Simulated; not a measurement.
The mean radii <r> (bohr) of the occupied orbitals of an atom or ion are listed with their occupations. Calculated with a radial shooting solver on a logarithmic mesh with Libxc functionals: scalar-relativistic Kohn-Sham, BLYP, spin-unpolarised, spherical densities, point nucleus.

| orbital | occ. | <r> |
|---|---|---|
| 1s | 2 | 0.01216 |
| 2s | 2 | 0.05104 |
| 2p | 6 | 0.04873 |
| 3s | 2 | 0.1320 |
| 3p | 6 | 0.1382 |
| 3d | 10 | 0.1262 |
| 4s | 2 | 0.2837 |
| 4p | 6 | 0.3093 |
| 4d | 10 | 0.3197 |
| 4f | 14 | 0.3101 |
| 5s | 2 | 0.5770 |
| 5p | 6 | 0.6549 |
| 5d | 10 | 0.7580 |
| 6s | 2 | 1.275 |
| 6p | 6 | 1.623 |
| 5f | 11 | 1.146 |

Name the element and its charge.

Answer. Z = 99, einsteinium, charge +2: Es2+ in [Rn] 5f11. The 1s radius gives Z: for a bare nucleus <r> = (2 gamma + 1)/(2Z) with gamma = sqrt(1 - (Z/c)^2), 0.01203 bohr for Z = 99, and screening makes it slightly larger (0.01216 here). The occupations add up to 97, and the charge is Z minus that.

The run behind this took 0.2 s of wall time on one thread (processor not recorded).
